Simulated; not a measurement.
Mulliken charges of C₃H₃FOSe, SMILES `OC1(F)C=C[Se]1` from ωB97M-V/def2-TZVPP (PBE0-D4/def2-TZVP geometry).

```tsv
atom	x (Å)	y (Å)	z (Å)	charge (e)
O1	1.443	-1.008	-0.227	-0.248
C2	0.480	-0.105	-0.506	0.292
F3	0.406	0.095	-1.852	-0.181
C4	-0.830	-0.385	0.162	-0.160
C5	-1.008	0.694	0.915	-0.149
Se6	0.551	1.704	0.485	-0.005
H7	2.272	-0.732	-0.635	0.196
H8	-1.429	-1.279	0.040	0.125
H9	-1.797	0.969	1.601	0.128
```

Question: By hand: the dipole of these point charges (1 e Å = 4.8032 D).

Answer: Σ q r = (0.026, -0.028, 0.165) e Å, of length 0.169 e Å = 0.81 D.

Question: How does the dipole of the full density compare? (Best estimate.)

Answer: Computed: (-0.004, -0.109, 0.107) e Å, 0.73 D; the point charges give 1.11 times that, at 37° from its direction.

Point charges leave out the atoms' own dipoles, such as those of lone pairs, and Mulliken's split depends on the basis, so the two needn't agree.

Wall times of runs on this molecule (9 atoms): PBE0-D4/def2-TZVPP single point, 1.3 s; PBE0-D4/def2-TZVP vibrational analysis, 72 s. They ran on 4 threads of AMD EPYC 9R45. The hosts were shared, so the times are rough. The program was a development build.
